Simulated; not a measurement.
Results of a calculation; reference values are marked as such.
Kinetic energies: the exact non-interacting value of the Kohn-Sham orbitals and orbital-free approximations, in hartree. Species: Sb3+ [Kr] 4d10 5s2; No [Rn] 5f14 7s2; Bk87+ [Ne]; Mg2+ [Ne]; Cu+ [Ar] 3d10. Code: a radial shooting solver on a logarithmic mesh with Libxc functionals. Model: non-relativistic Kohn-Sham, exchange-only PBE, spin-polarised, spherical densities, point nucleus. Every spin shell is full or empty, so the densities are truly spherical. Functionals are evaluated on that one density, not self-consistently.

functional         Sb3+       No    Bk87+     Mg2+      Cu+
exact           6310.98  32788.0  17981.0  198.738  1638.67
Thomas-Fermi     5978.9    31392    16938   182.98   1532.8
von Weizsacker   2607.0    10691   9823.1   132.40   818.45
TF + vW/9        6268.6    32580    18030   197.69   1623.7
TF + vW/5        6500.3    33531    18903   209.46   1696.5
revAPBEK         6330.0    32846    18208   200.01   1641.8
Thakkar          6274.8    32514    18073   198.69   1629.1
Pearson          6253.6    32539    17868   194.78   1616.5
DePristo-Kress   6305.1    32724    18150   198.70   1634.9
Ernzerhof        6286.0    32640    18175   199.37   1630.2

Timing: 5 timed runs behind this took 0.08 to 0.36 s of wall time each (median 0.17 s), on one thread (processor not recorded).
